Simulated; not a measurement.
Z-matrix (Å, degrees):
```
C
C 1 1.511
H 1 1.092 2 110.3
H 1 1.093 2 110.8 3 120.3
H 1 1.092 2 110.3 3 -119.5
O 2 1.406 1 109.2 3 59.7
H 2 1.102 1 109.4 3 -178.5
H 2 1.102 1 109.4 3 -62.0
Sn 6 1.972 2 119.7 1 180.0
C 9 2.124 6 103.1 2 -179.9
H 9 1.714 6 107.0 2 59.4
H 9 1.714 6 107.0 2 -59.1
H 10 1.090 9 110.7 6 -179.3
H 10 1.090 9 109.2 6 -59.0
H 10 1.090 9 109.3 6 60.4
```

Charge 0, multiplicity 1. Sn takes the def2 core potential.

(1) List the ωB97M-V/def2-TZVPP orbital energies in eV. (Best estimate.)

Results:

(1) Computed: Occupied: -525.23, -282.38, -281.44, -280.79, -142.87, -97.47, -97.43, -97.41, -31.64, -31.07, -31.06, -30.95, -30.95, -29.42, -23.19, -22.16, -19.31, -16.97, -15.39, -14.62, -14.03, -13.90, -13.59, -12.58, -12.54, -11.28, -10.79, -10.27, -9.67. Lowest empty: 1.38, 1.73, 2.71, 2.73, 3.18, 3.51, 4.18, 4.40.

Wall time of a run on this molecule (15 atoms): wB97M-V/def2-TZVPP single point, 21 s. It ran on one NVIDIA H100 GPU, with 2 threads of AMD EPYC 7R13. The host and GPU were shared, and the program was a development build.
